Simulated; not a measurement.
Q: The table gives one normalised radial function P(r) = r R(r) of Hs in [Rn] 5f14 6d6 7s2 (r in bohr). All-electron calculation, non-relativistic Kohn-Sham, PBE, spin-unpolarised, spherical densities, point nucleus; relativity is left out, which matters for an element this heavy. Program: a radial shooting solver on a logarithmic mesh with Libxc functionals.

r	P
0.0006412	0.0000
0.0008901	0.0000
0.001226	0.0000
0.001688	0.0000
0.002325	0.0000
0.003227	0.0000
0.004444	0.0000
0.00612	0.0001
0.008496	0.0002
0.0117	0.0006
0.01611	0.0021
0.02219	0.0063
0.0308	0.0190
0.04242	0.0513
0.05841	0.1256
0.08109	0.2749
0.1117	0.4939
0.1538	0.6936
0.2118	0.6567
0.294	0.1659
0.4049	-0.6233
0.5575	-1.2070
0.774	-1.1934
1.066	-0.7672
1.468	-0.3380
2.021	-0.0992
2.806	-0.0172
3.864	-0.0017
5.322	-0.0001
7.387	0.0000
10.17	0.0000

Which n and l does it have? It may be an empty orbital.

A: n = 5, l = 3: the number of nodes gives n - l - 1 = 1, the rise at small r (about r^(l+1)) gives l, and the extent must fit the shell. The curve is that of 5f. 5f: eigenvalue -60.484 eV, 1 radial node at r = 0.316 bohr, <r> = 0.762 bohr, 90 % of the charge inside 1.16 bohr.

Timing: the calculation behind this took 0.2 s of wall time on one thread (processor not recorded).
